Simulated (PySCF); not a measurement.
Compound: InMe2(S2COMe), C4H9InOS2.
Cartesian coordinates in Å at the PBE0-D3(BJ)/def2-SVP level; atoms count from 1:
```xyz
17
C4H9InOS2 angstrom
In     1.4829   -0.0692    0.4035
C      1.6907   -0.1351    2.5451
H      2.4498    0.5874    2.8789
H      1.9927   -1.1401    2.8735
H      0.7258    0.1205    3.0038
C      2.6835   -0.4935   -1.3312
H      2.0744   -0.3343   -2.2316
H      3.0323   -1.5363   -1.3120
H      3.5596    0.1702   -1.3676
S     -0.1121    1.9249   -0.1909
C     -1.2762    0.6979   -0.3905
O     -2.4713    1.1140   -0.7472
C     -3.5229    0.1825   -0.9406
S     -0.9530   -0.9593   -0.1572
H     -4.3980    0.7758   -1.2301
H     -3.2631   -0.5343   -1.7341
H     -3.7234   -0.3718   -0.0114
```

Level of theory: PySCF, PBE0-D3(BJ)/def2-SVP geometry optimisation, gas phase, def2 core potentials past Kr.

Q: Which atoms are bound to In1, and at what distances?

A: 4 atoms: C6 2.152 Å, C2 2.153 Å, S10 2.622 Å, S14 2.653 Å. The nearest atom not counted as bound is H7, at 2.71 Å (others tie with it).

Q: List the angles at In1.

A: 
| angle | degrees | distance of the outer atoms (Å) |
| --- | --- | --- |
| C2–In1–C6 | 137.9 | 4.02 |
| C2–In1–S10 | 107.9 | 3.87 |
| C6–In1–S10 | 107.9 | 3.87 |
| C2–In1–S14 | 106.8 | 3.87 |
| C6–In1–S14 | 106.0 | 3.85 |
| S10–In1–S14 | 69.4 | 3.00 |

Q: Describe the arrangement about In1 in numbers.

A: Angles from 69.4° to 137.9°; τ4 = (360° − α − β)/141° = 0.81 with α and β the two widest (0 for a square, 1 for a tetrahedron). The In–S distances aren't all alike: 2.622 to 2.653 Å.

Q: What are the other bond lengths?

A: C2–H3 and 5 like bonds 1.099 Å; S10–C11, C11–S14 1.704 Å; C11–O12 1.315 Å; O12–C13 1.418 Å; C13–H15, C13–H16, C13–H17 1.099 Å.

Q: Give some angles away from the centre.

A: In1–S10–C11 83.9°, S10–C11–O12 115.2°, S10–C11–S14 123.7°, O12–C11–S14 121.1°, C11–O12–C13 120.2°.

Q: What are the rotational constants (commonest isotopes, rigid rotor)?

A: A = 1723, B = 556.5, C = 539.7 MHz: a near-prolate asymmetric top.

Charge 0, singlet. Not checked by PBE0-D3(BJ)/def2-SVP frequencies.

On Arm Neoverse V1, one thread, no GPU (shared host), this took 3.8 min wall and 0.75 GiB of memory at its peak. That covers the optimisation of the geometry.

One conformer stands for the species.
